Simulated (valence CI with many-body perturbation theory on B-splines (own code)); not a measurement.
# Questions on Lr XCVII

Computed by relativistic CI+MBPT: five valence electrons over a frozen Dirac-Fock core [He], a basis of 9 s, 9 p, 8 d, 6 f, 3 g, 1 h functions for each j, with the one-electron correlation potential Σ1, the two-electron term Σ2, the three-electron term Σ3, Breit, model QED; selected CI, second order for the rest (own B-spline code, finite nucleus).

The last digits are not significant, and no measured levels were compared; by estimate large intervals hold to a few tenths of a per cent, small ones and those within an open d or f shell to about a per cent. Among the levels kept, up to 1500 cm⁻¹ of a level comes from second order outside the variational space, and about a tenth of that is noise between levels of different J, which matters for small intervals.

Levels are named by their leading jj configuration (3d3/2^4 stands for four electrons in 3d with j = 3/2), which in mixed levels can hold well under half, so a name can repeat and another be missing.

Rates and lifetimes use the calculated energies. Strong lines usually hold to 10 to 20 %, long lifetimes can be off by a factor of two.

**Question.** What is the ground level?

**Answer.** (2s^2 2p1/2^2 2p3/2) J=3/2, composition 50 % 2s²2p³ ²P° + 28 % 2s²2p³ ²D° + 23 % 2s²2p³ ⁴S°, g = 1.266.

**Question.** Among levels below 217200 × 10³ cm⁻¹, which E1 lines absorb most strongly from the ground level?

**Answer.** to (2s^2 2p1/2^2 3d5/2) J=5/2 at 0.06384 nm, f = 0.534; to (2s^2 2p1/2 2p3/2 3d3/2) J=5/2 at 0.04755 nm, f = 0.436; to (2s 2p1/2^2 2p3/2^2) J=3/2 at 0.1589 nm, f = 0.256.

**Question.** How well does LS coupling describe the low levels?

**Answer.** Among the lowest 20 levels the leading LS term, summed over configurations, holds 64 % on average. For single configurations the figures are 64 % in LS and 100 % in jj coupling. Terms mix most in the J = 3/2 level at 151870 × 10³ cm⁻¹, where the leading one holds 36 %.

**Question.** What are the static dipole polarisabilities of the lowest levels?

**Answer.** (2s^2 2p1/2^2 2p3/2) J=3/2 8.64e-06 (tensor 1.2e-06) bohr³, of which the core gives 3.81e-08.

**Question.** What is the ionisation energy?

**Answer.** 33901 eV; NIST lists 33900 ± 400 eV (theoretical).

**Question.** Name the longest-lived excited levels whose lifetime is computed, and their main decay.

**Answer.** (2s^2 2p1/2 2p3/2^2) J=5/2 at 56827 × 10³ cm⁻¹ lives 1.83 ps, mostly by M1 to (2s^2 2p1/2^2 2p3/2) J=3/2.

**Question.** Where does the other parity begin?

**Answer.** At (2s 2p1/2^2 2p3/2^2) J=5/2, 61501 × 10³ cm⁻¹.

The run behind this took 3.7 min (wall time) on one thread of Intel Xeon Platinum 8259CL (Skylake/Cascade Lake). The host was shared with other jobs, which can slow a run.
